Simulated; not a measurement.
Compare A (`N[SiH]1[SiH2]CS1`) with its isomer B (`C1N[SiH2]S[SiH2]1`).

Calculated with an electronic-structure code (gas phase, PBE0-D4/def2-TZVP geometries, no zero-point term in ΔE). CCSD(T)/CBS is the MP2 limit (def2-TZVPP, def2-QZVPP) plus CCSD(T) − MP2 in def2-TZVPP, frozen cores. Functionals use def2-TZVPP. B3LYP here is the variant with VWN-RPA as its local correlation; programs differ in this. One conformer a species, not always the lowest.

Task: Which isomer does CCSD(T)/CBS put lower? Give the gap. (Best estimate.)

Result: The calculation gave: B, by 66.9 kJ/mol.

Task: Give E(B) − E(A) in kJ/mol with B3LYP-D4, PBE0-D4, HF/def2-TZVPP, B2PLYP, MP2/def2-TZVPP, r2SCAN-D4, CCSD/def2-TZVPP. (An estimate is asked.)

Result: Computed: B3LYP-D4 -67.1, PBE0-D4 -61.1, HF/def2-TZVPP -85.8, B2PLYP -67.4, MP2/def2-TZVPP -73.0, r2SCAN-D4 -63.7, CCSD/def2-TZVPP -71.4. None reverses the order clearly.

Largest T1 diagnostic: 0.013.

The D4 term adds −3.7 kJ/mol with B3LYP and −1.8 kJ/mol with PBE0; it sums over pairs of atoms, weighted by their polarisabilities, and B3LYP, whose exchange is more repulsive, gets the larger term. From PBE to PBE0 (25 % exact exchange), in def2-TZVPP and without D4, E(B) − E(A) moves by −9.5 kJ/mol.

Wall-clock times of runs on species here (12 atoms): PBE0-D4/def2-TZVPP single point (2 runs), 3.7 to 4.6 s each; CCSD(T)/def2-TZVPP single point (2 runs), 3.1 to 3.4 min each. They ran on 4 threads of Arm Neoverse V1 or Arm Neoverse V2. The hosts were shared, so the times are rough. The program was a development build.
